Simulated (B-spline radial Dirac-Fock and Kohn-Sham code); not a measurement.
**Mc 4d5/2: cross section and angular parameters**

System: atomic moscovium, 1s2 2s2 2p6 3s2 3p6 3d10 4s2 4p6 4d10 4f14 5s2 5p6 5d10 5f14 6s2 6p6 6d10 7s2 7p3 (predicted ground configuration); threshold 1693.8 eV (orbital energy of the model). These are calculated numbers from an atomic code on a B-spline grid; the model is Dirac-Hartree-Slater photoionisation with a Latter tail; cross sections with all multipoles, angular parameters from the dipole term and its interference with E2.

For linearly polarised light dσ/dΩ = σ/(4π) [1 + β P₂(cos θ) + (δ + γ cos²θ) sin θ cos φ], with θ from the polarisation vector and φ the angle between the beam and the projection of the electron momentum on the plane normal to the polarisation.

| hν (eV) | σ (kb) | β | γ | δ |
| --- | --- | --- | --- | --- |
| 2000 | 231 | 0.194 | 0.059 | 0.234 |
| 3020 | 127 | 1.022 | 0.132 | 0.026 |
| 3240 | ? | ? | ? | ? |
| 5414.7 | 39.8 | 1.356 | -0.030 | 0.024 |
| 5990 | 31.7 | 1.375 | 0.028 | 0.032 |
| 6000 | 31.6 | 1.376 | 0.029 | 0.032 |
| 6630 | 24.9 | 1.388 | 0.109 | 0.041 |
| 15000 | 2.82 | 1.299 | 1.307 | 0.149 |

Q: Give the values at 3240 eV.

A: σ = 112 kb, β = 1.093, γ = 0.074, δ = 0.017.
